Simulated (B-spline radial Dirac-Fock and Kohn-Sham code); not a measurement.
# Subshell cross sections of Bk⁷⁺, photon energy 3640 eV

System: the Bk⁷⁺ ion, [Rn] 5f4.

These are calculated numbers from a radial B-spline solver; the model is Dirac-Hartree-Slater photoionisation with all multipoles and Dirac-Fock thresholds. The asymmetry parameter β is from the dipole term alone. Kinetic energies are from the vacuum level. Open shells are spread statistically over j, without multiplet splitting.

```
subshell  electrons  binding (eV)  kinetic (eV)  σ (kb)     β
      4s          2        1875.5        1764.5    9.10  1.61
   4p1/2          2        1688.6        1951.4    10.8  1.50
   4p3/2          4        1374.6        2265.4    31.9  1.46
   4d3/2          4        1079.5        2560.5    39.0  1.25
   4d5/2          6        1022.8        2617.2    54.1  1.35
   4f5/2          6         632.5        3007.5    27.0  1.08
   4f7/2          8         617.6        3022.4    33.4  1.06
      5s          2         522.7        3117.3    2.85  1.67
   5p1/2          2         444.8        3195.2    3.22  1.67
   5p3/2          4         365.8        3274.2    8.39  1.59
   5d3/2          4         247.4        3392.6    8.17  1.38
   5d5/2          6         235.2        3404.8    11.2  1.42
   5f5/2       1.71         110.1        3529.9    1.07  1.11
   5f7/2       2.29         108.2        3531.8    1.31  1.08
      6s          2         158.8        3481.2   0.719  1.68
   6p1/2          2         130.2        3509.8   0.744  1.69
   6p3/2          4         112.5        3527.5    1.87  1.61
```

Branching ratios of the spin-orbit partners (statistical value in brackets): 4p 2.96 (2.00), 4d 1.39 (1.50), 4f 1.24 (1.33), 5p 2.61 (2.00), 5d 1.37 (1.50), 5f 1.23 (1.33), 6p 2.51 (2.00).

Run: 16 s of CPU time on 1 thread of Neoverse-N1 (shared host), peak memory 0.41 GiB.
